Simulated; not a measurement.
All-electron atom: the magnesium ion Mg4+ in [He] 2s2 2p4.

Calculated with a radial shooting solver on a logarithmic mesh with Libxc functionals: scalar-relativistic Kohn-Sham, BLYP, spin-polarised, spherical densities, finite nucleus; open shells are filled with parallel spins first; Fermi nuclear charge, rms radius 3.057 fm.

Energy parts (eV):
part                      energy
total                  -5240.288
kinetic                 5249.576
electron-nucleus      -11892.802
Hartree                 1789.705
exchange-correlation    -386.767

Orbitals (lengths in bohr, moments of r in powers of bohr; r(max) is where P^2 peaks; r(90%) holds 90 % of the orbital's charge):
orbital	occ.	eigenvalue (eV)	<r^4>	<r^2>	r(max)	r(90%)
1s up	1	-1361.185	0.001370	0.02298	0.08508	0.234
1s down	1	-1358.330	0.001357	0.02288	0.08500	0.233
2s up	1	-163.1625	0.4409	0.4955	0.5258	1.01
2s down	1	-157.1120	0.4683	0.5087	0.5296	1.03
2p up	3	-131.6958	0.4268	0.4494	0.4465	0.998
2p down	1	-125.1101	0.4709	0.4693	0.4520	1.02

The highest occupied level is 2p down at -125.11 eV. For comparison, the ionisation energy in NIST's Atomic Spectra Database is 141.33 eV (semi-empirical). In exact Kohn-Sham theory the highest level is minus the ionisation energy, but local and semilocal functionals leave it too shallow, through self-interaction and a potential that decays too fast; potentials with the right tail come closer. The spin density at the nucleus is -0.238 e/bohr^3 (1s -1.533, 2s 1.295). Spin moment in Bohr magnetons: 2. The density falls to 0.001 e/bohr^3 at r = 1.90 bohr. The electron density at the nucleus is 1172 e/bohr^3 (large components only). Summed over all electrons, <r^2> = 2.867 bohr^2, which gives a Langevin (diamagnetic) susceptibility term of -2.27 x 10^-6 cm^3/mol.

The run behind this took 0.13 s (wall time) on one thread (processor not recorded).
